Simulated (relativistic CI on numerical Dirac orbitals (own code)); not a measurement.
## What each ingredient does to the levels of Pu⁺

Base calculation: Dirac-Coulomb-Breit CI, KLI orbitals optimised for each configuration, model QED (radiative potential, 1s self-energy scaled to tabulated hydrogen-like ionisation energies), valence Slater integrals scaled by 0.85, P86 correlation energy added to each configuration.

Configurations in the expansion (outside the closed core [Rn]): 5f6 7s, 5f5 7s2, 5f7, 5f4 7s2 7p, 5f6 8s, 5f4 7s 8s2, 5f5 8s2. The list is cut by size and lacks configurations that can hold low levels.

Variants: (1) self-excluded LDA correlation estimate; (2) Slater integrals left unscaled; (3) QED terms removed; (4) non-relativistic limit. Shifts of the energy above 5f6 7s 8F_1/2, in cm⁻¹, for the lowest level and the first level of each name with at least 55 % of one term (blank where a level changes its place among those of its configuration and J or its character, or is not in the variant):

```
           Level     Base    Δ(1)     Δ(2)    Δ(3)      Δ(4)
   5f6 7s 8F_1/2      0.0     0.0      0.0     0.0       0.0
   5f6 7s 8F_3/2   1528.3    -0.3   -278.5   -15.1   -1528.3
 5f5 7s2 6H°_5/2   3123.2  +398.6  +1286.7  -329.2          
   5f6 7s 8F_5/2   3230.7    -0.5   -448.7   -27.2   -3230.7
   5f6 7s 6F_1/2   3965.4    +6.8   +562.4     0.0   -2066.7
   5f6 7s 8F_7/2   4871.6    -0.7   -504.2   -35.6   -4871.6
   5f6 7s 6F_3/2   6001.6    +6.7   +293.8   -15.4   -4103.0
 5f5 7s2 6H°_7/2   6125.9  +398.4  +1046.8  -347.8          
   5f6 7s 8F_9/2   6395.1    -0.8   -475.0   -41.1   -6395.1
  5f6 7s 8F_11/2   7763.5    -0.8   -371.4   -44.0   -7763.5
   5f6 7s 6F_5/2   7946.7    +6.7   +206.6   -25.5   -6048.1
  5f6 7s 8F_13/2   8885.1    -0.8   -165.3   -42.8   -8885.1
 5f5 7s2 6H°_9/2   8956.9  +398.3   +976.1  -360.9          
   5f6 7s 6F_7/2   9701.6    +6.6   +235.0   -31.7   -7803.0
 5f5 7s2 6F°_3/2  10304.9  +398.7  +1844.2  -346.1          
 5f5 7s2 6F°_1/2  10560.3  +398.5  +1673.0  -351.3          
   5f6 7s 6F_9/2  11223.8    +6.5   +356.8   -34.7   -9325.2
5f5 7s2 6H°_11/2  11470.6  +398.3  +1062.1  -368.5          
  5f6 7s 6F_11/2  12346.5    +6.3   +635.0   -31.5  -10447.9
 5f5 7s2 6F°_7/2  13067.1  +398.7  +1833.3  -357.7          
5f5 7s2 6H°_13/2  13651.2  +398.4  +1271.8  -371.5          
 5f5 7s2 6F°_9/2  15882.4  +398.6  +1808.8  -369.0
```

Correlation outside the listed configurations is missing or only estimated: errors of thousands of cm⁻¹ between configurations and terms are usual at this charge. Rates and lifetimes follow the computed energies and can be off by large factors. The fine structure of a lone outer electron comes out too small, for d and f at times inverted, and misplaced configurations move strength between like terms.

Ionisation energy from the two ground configurations alone: base 11.19 eV; self-excluded LDA correlation estimate 11.33 eV; Slater integrals left unscaled 11.21 eV; QED terms removed 11.2 eV. The NIST ASD value (semi-empirical) is 11.5 eV. The gap of more than 2 % comes from missing correlation, or from a tabulated value that is itself an estimate.

LS names give the leading component of a level, which can be under half, so a name can repeat, a term be missing and a line seem to break the LS rules.

Timing: 5 timed runs behind this took 1.6 to 2.2 s of wall time each (median 2.1 s), on one thread (processor not recorded).
